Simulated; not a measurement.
Isolated molecules relaxed with PBE0-D4/def2-TZVP; ΔE leaves out vibrations. CCSD(T)/CBS is the MP2 limit (def2-TZVPP, def2-QZVPP) plus CCSD(T) − MP2 in def2-TZVPP, frozen cores. def2 core potentials past Kr. For Te outer-core shells are correlated without core-valence functions, which leaves a few kJ/mol of doubt a bond. Each species was taken in one conformer, which may not be the lowest.

Consider the redistribution: `[SiH3]C[SiH2][TeH]` + `N[PH][AlH2]` → `[AlH2][SiH2]C[SiH3]` + `NP[TeH]`.

| species | MP2/CBS(def2) energy (Eh) |
| --- | --- |
| `[SiH3]C[SiH2][TeH]` | -888.71355 |
| `N[PH][AlH2]` | -640.58583 |
| `[AlH2][SiH2]C[SiH3]` | -863.53073 |
| `NP[TeH]` | -665.75072 |

(1) Work out ΔE.

Largest T1 diagnostic among the species: 0.013.

## Answers

(1) ΔE = (-863.53073) + (-665.75072) − (-888.71355) − (-640.58583) = 0.01793 Eh = +47.1 kJ/mol. CCSD(T)/CBS gives +40.6 kJ/mol.

From PBE to PBE0 (25 % exact exchange), in def2-TZVPP and without D4, ΔE moves by +8.3 kJ/mol. In def2-TZVPP, CCSD(T) changes the Hartree–Fock value by −20.2 kJ/mol (the triples alone add −4.2 kJ/mol) and MP2 changes it by −13.7 kJ/mol.

Wall-clock times of runs on species here (7 to 13 atoms): PBE0-D4/def2-TZVPP single point (4 runs), 2.5 to 8.5 s each; CCSD(T)/def2-TZVPP single point (4 runs), 30 s to 7.2 min each. They ran on 2 to 4 threads of various AMD EPYC and Arm Neoverse processors. The hosts were shared with other jobs. The program was a development build.
